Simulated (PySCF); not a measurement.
¹⁹F chemical shifts

How the numbers were obtained: geometry from GFN2-xTB, shieldings: GIAO PBE0/pcSseg-1, in PySCF 2.14.0 with density-fitted response routines (averaged over atoms made equivalent by symmetry, fast rotation or ring inversion, relativity neglected, isolated molecule, one computed conformer).

Shieldings were converted by a linear fit to measured shifts: ¹⁹F: δ = 146.13 − 0.903σ +14.6 on sp3 carbon (rms 6.0 ppm, 223 shifts, 7.0 ppm with the 5 outliers that the fit left out vs CFCl3, solution or neat liquid). Occasional misses reach two or three times the rms, and more in compound classes unlike the fitted ones.

Task: Give the ¹⁹F shifts of `CC1=C(F)C/1=C\C(F)(F)F`, `CN(C)/C(=C/F)CF`, `O=[S@]1C=C(CF)CC1`.

Result: 
```tsv
compound	environment	δ (ppm)
[CH3:1][C:2]1=[C:3]([F:4])[C:5]/1=[CH:6]\[C:7]([F:8])([F:9])[F:10]	F8/9/10: fluorine of a CF3 group (×3)	-62.3
[CH3:1][C:2]1=[C:3]([F:4])[C:5]/1=[CH:6]\[C:7]([F:8])([F:9])[F:10]	F4: vinylic fluorine	-121.3
[CH3:1][N:2]([CH3:3])/[C:4](=[CH:5]/[F:6])[CH2:7][F:8]	F6: vinylic fluorine	-168.0
[CH3:1][N:2]([CH3:3])/[C:4](=[CH:5]/[F:6])[CH2:7][F:8]	F8: fluorine on an sp3 carbon	-212.5
O=[S@]1C=C(CF)CC1	fluorine on an sp3 carbon	-222.3
```

Task: Match the shifts 10.5, -61.8, -108.0, -222.6 ppm to `C#CCn1ncc(C(F)(F)F)n1`, `O=C1CS[C@H](CF)C1`, `O=C(F)c1ccco1`, `C[C@H]1C(=O)C=C(F)C1=O`.

Result: 10.5: O=C(F)c1ccco1 (fluorine bonded to C); -61.8: C#CCn1ncc(C(F)(F)F)n1 (fluorine of a CF3 group); -108.0: C[C@H]1C(=O)C=C(F)C1=O (vinylic fluorine); -222.6: O=C1CS[C@H](CF)C1 (fluorine on an sp3 carbon).

Timing: 7 timed runs behind this (PBE0/pcSseg-1 NMR shielding; inputs of 11 to 17 atoms) took 24 to 42 s of wall time each (median 38 s), on one thread of various AMD EPYC and Arm Neoverse processors (where recorded). Some hosts were shared, so the times are rough.
